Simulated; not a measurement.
Correlation energies from several functionals, in hartree. Species: Hg [Hg]; Mg [Ne] 3s2. Calculated with a radial shooting solver on a logarithmic mesh with Libxc functionals: non-relativistic Kohn-Sham, PBE, spin-polarised, spherical densities, point nucleus. Every spin shell is full or empty, so the densities are truly spherical. Functionals are evaluated on that one density, not self-consistently.

| functional | Hg | Mg |
|---|---|---|
| PW92 | -8.3220 | -0.88764 |
| VWN5 | -8.3557 | -0.89176 |
| PZ | -8.3288 | -0.88505 |
| Wigner | -4.3261 | -0.60477 |
| Chachiyo | -8.2303 | -0.87049 |
| PBE | -4.9026 | -0.40910 |
| PBEsol | -5.4878 | -0.48341 |
| P86 | -5.5101 | -0.46327 |
| AM05 | -7.8407 | -0.79815 |
| OP (B88) | -4.2556 | -0.44382 |
| SCAN | -4.9442 | -0.41072 |
| Tao-Mo | -4.7931 | -0.36884 |

Timing: of two timed runs behind this, the shorter needed 0.1 s of wall time and the longer 0.22 s, on one thread (processor not recorded).
